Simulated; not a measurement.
Pulling on the Al1–H2 bond in AlH5O (SMILES O.[AlH3]) (multiplicity 1 held, fragments rigid). Energies count from the point at 1.590 Å.
Geometry at that point (charge 0, multiplicity 1):
```xyz
7

Al    -0.6979     0.3557    -0.1088
H     -0.9357     0.8594     1.3803
H     -0.1970     1.4363    -1.1709
H     -1.5082    -0.8913    -0.6710
O      1.0645    -0.6119     0.2251
H      1.7612    -0.0706     0.6184
H      1.4368    -1.0625    -0.5438
```

Signs of static correlation in cc-pV(T+d)Z, with CASSCF(2,2), from runs.

```
R (Å)  T1 of restricted CCSD  ⟨S²⟩ of UHF  largest double amplitude of restricted CCSD  weight of the CASSCF reference in MRCISD  CASSCF natural occupations
-----  ---------------------  -----------  -------------------------------------------  ----------------------------------------  --------------------------
1.272                  0.008        0.000                                        0.022                                     0.910                   1.99 0.01
1.431                  0.008        0.000                                        0.026                                     0.910                   1.99 0.01
1.590                  0.008        0.000                                        0.023                                     0.910                   1.98 0.02
1.749                  0.009        0.000                                        0.022                                     0.910                   1.97 0.03
1.908                  0.009        0.000                                        0.027                                     0.910                   1.96 0.04
2.146                  0.011        0.000                                        0.054                                     0.911                   1.94 0.06
2.385                  0.013        0.000                                        0.107                                     0.911                   1.91 0.09
2.782                  0.022        0.540                                        0.163                                     0.912                   1.83 0.17
3.180             (withheld)        0.810                                        0.296                                     0.912                   1.71 0.29
3.657                  0.065        0.937                                        0.470                                     0.913                   1.51 0.49
4.292                  0.105        0.987                                   (withheld)                                     0.913                   1.27 0.73
5.087                  0.138        1.000                                        1.024                                     0.913                   1.11 0.89
```

Task: Fill in the missing entries.

Result: 
- 3.180, T1 of restricted CCSD: 0.038
- 4.292, largest double amplitude of restricted CCSD: 0.744

Doubts at one or more of the structures used: a restricted determinant that unrestricted orbitals would lower (R-CCSD(T)/cc-pV(T+d)Z); other coupled-cluster roots lie near (R-CCSD(T)/cc-pV(T+d)Z); T1 above 0.05 (R-CCSD(T)/cc-pV(T+d)Z, U-CCSD(T)/cc-pV(T+d)Z); a spin-contaminated determinant (U-CCSD(T)/cc-pV(T+d)Z).
